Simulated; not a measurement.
Results of a calculation; reference values are marked as such.
Species: V2+. Configuration: [Ar] 3d3. Code: a radial shooting solver on a logarithmic mesh with Libxc functionals. Model: non-relativistic Kohn-Sham, PBEsol, spin-polarised, spherical densities, point nucleus; open shells are filled with parallel spins first.

Normalised radial functions P(r) = r R(r), r in bohr:

```
   r/bohr * 2p down, o 3p up (the largest magnitude, 1.83, reaches the edge; | marks zero, & curves that meet)
 0.002797                             &
 0.004042                             &
 0.005839                             &
 0.008437                             &
  0.01219                             o*
  0.01761                             |&
  0.02545                             |o *
  0.03677                             | o  *
  0.05312                             |  o     *
  0.07737                             |    o        *
   0.1118                             |      o            *
   0.1615                             |       o                 *
   0.2334                             |      o                   *
   0.3372                             |o                    *
   0.4872                     o       |           *
   0.7039              o              |   *
    1.017              o              |*
    1.469                    o        *
    2.123                          o  *
    3.092                            o*
    4.468                             &
```

2p down: eigenvalue -517.12 eV, 0 radial nodes, <r> = 0.275 bohr, 90 % of the charge inside 0.451 bohr. 3p up: eigenvalue -61.340 eV, 1 radial node at r = 0.350 bohr, <r> = 1.02 bohr, 90 % of the charge inside 1.57 bohr.

The run behind this needed 0.11 s (wall time) on one thread (processor not recorded).
